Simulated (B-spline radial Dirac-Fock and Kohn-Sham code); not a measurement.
# Elastic scattering of 50.9 eV electrons by neutral radium

Calculated with a B-spline atomic structure program, using relativistic (Dirac) partial waves in the static field of the Dirac-Fock atom with Furness-McCarthy exchange, without polarisation or absorption potentials. Below a few hundred eV the neglected polarisation potential matters, most of all at small angles.

```tsv
θ (°)	dσ/dΩ (Å²/sr)	Sherman function
0	65.8	0.000
0.5	65.7	0.000
1	65.4	0.001
2	64.1	0.001
4	59.4	0.002
8	43.9	0.005
12	27.1	0.009
16	14.2	0.015
24	2.66	0.023
32	0.394	-0.138
45	0.210	-0.278
60	0.199	0.359
75	0.261	0.457
90	0.0626	0.226
105	0.375	-0.275
120	1.01	-0.093
135	0.474	-0.033
150	0.169	0.028
165	2.09	-0.006
180	3.64	0.000
```

The total elastic cross section is 15.4 Å², the first transport cross section 7.05 Å² and the second, weighted with (3/2) sin²θ, 5.10 Å². The mean deflection is ⟨1 − cos θ⟩ = 0.456, and 24 % of the collisions scatter beyond 90°.

On this grid of angles the cross section has minima near 60°, 90°, 150°, from interference among the few low partial waves with large phase shifts.
